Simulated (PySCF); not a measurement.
Species: C4H8F2S.
SMILES with atom numbers: `[CH3:1][C@H:2]([SH:3])[CH2:4][CH:5]([F:6])[F:7]` (hydrogens: H8, H9, H10 on C1; H11 on C2; H12 on S3; H13, H14 on C4; H15 on C5)

Computed with core-valence-separated Tamm–Dancoff BHandHLYP/aug-pcX-1 (pcseg-1 on H, def2-SVPD on S) in PySCF, non-relativistic, gas phase, PBE0-D3(BJ)/def2-SVP geometry.

Computed carbon K-edge spectrum, Gaussian lines of 0.3 eV full width, highest printed point 100; it ends one width below the last computed root. No empirical shift is added; at this level the pattern usually sits a few eV under experiment.

```csv
photon energy (eV),absorption
285.1,1
285.2,10
285.3,39
285.4,85
285.5,100
285.6,64
285.7,23
285.8,8
285.9,19
286.0,50
286.1,80
286.2,87
286.3,79
286.4,72
286.5,69
286.6,58
286.7,42
286.8,35
286.9,33
287.0,24
287.1,15
287.2,11
287.3,11
287.4,16
287.5,22
287.6,24
287.7,20
287.8,20
```

Question: Assign the maxima to core holes.

Answer: 3 maxima:
- 285.5 eV: C2 (sp3 carbon bound to sulfur), 285.48 eV, f = 0.048, 72 % of the height at the exact maximum; C1 (methyl carbon), 285.47 eV, f = 0.019, 28 % of the height at the exact maximum
- 286.2 eV: C1 (methyl carbon), 286.14 eV, f = 0.027, 45 % of the height at the exact maximum; C4 (chain CH2 carbon), 286.08 eV, f = 0.021, 28 % of the height at the exact maximum; C1 (methyl carbon), 286.32 eV, f = 0.029, 26 % of the height at the exact maximum
- 287.6 eV: C1 (methyl carbon), 287.60 eV, f = 0.010, 65 % of the height at the exact maximum; C4 (chain CH2 carbon), 287.40 eV, f = 0.006, 16 % of the height at the exact maximum; C4 (chain CH2 carbon), 287.60 eV, f = 0.002, 15 % of the height at the exact maximum

Further lines of some strength in the range: C4, 286.54 eV, f = 0.031; C1, 286.64 eV, f = 0.007; C2, 286.87 eV, f = 0.019; C4, 287.09 eV, f = 0.004.

Roots within 0.03 eV on the same or equivalent atoms count as one line; shares under 12 % aren't listed.

Vibrational structure and lifetime widths aren't in the curve. The ionisation threshold wasn't computed; near and above it a finite basis only mimics Rydberg series and continuum.

Cost: about 40 s of CPU time on one thread; the machine was shared, so the figure is rough.

The values belong to the conformer `[CH3:1][C@H:2]([SH:3])[CH2:4][CH:5]([F:6])[F:7]`: C1–C2–C4–C5 -170°, C2–C4–C5–F6 59°, H–S3–C2–C1 72°.
